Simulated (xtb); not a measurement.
The xtb input:
```
$ xtb mol.xyz --gfn 1 --chrg 1 --alpb dmf --json

# file mol.xyz
17

C     -2.84464279     0.04649701     0.04060644
C     -1.48483725     0.02225562     0.02242319
C     -0.76721335    -1.12416684    -0.46941049
C      0.59476820    -1.13705917    -0.48473511
C      1.33864793    -0.02942992    -0.01831570
C      2.80491693    -0.04042694    -0.03932069
C      0.64740215     1.10710817     0.46627047
C     -0.71265377     1.14338300     0.49109166
H     -3.42911114    -0.79014362    -0.31122033
H     -3.38924429     0.90372228     0.40659655
H     -1.33265729    -1.97290228    -0.82446482
H      1.12585374    -2.00167110    -0.85463579
H      3.21163936    -1.01549099    -0.29212431
H      3.20888197     0.29839456     0.91641367
H      3.16210023     0.68717761    -0.77495889
H      1.22144110     1.95096191     0.82007961
H     -1.23723184     2.01098602     0.86265594
```

### Question
What is the computed HOMO-LUMO gap (GFN1-xTB with ALPB(dmf) in xtb 6.7.1)?

### Answer
2.13 eV

### Question
Predict the partial charges in atom order from GFN1-xTB with ALPB(dmf).

### Answer
C1 0.08, C2 0.02, C3 0.04, C4 -0.02, C5 0.12, C6 -0.10, C7 -0.02, C8 0.04, H9 0.10, H10 0.10, H11 0.09, H12 0.09, H13 0.08, H14 0.10, H15 0.11, H16 0.09, H17 0.09

### Question
What total energy does GFN1-xTB with ALPB(dmf) give?

### Answer
-21.3150 Eh
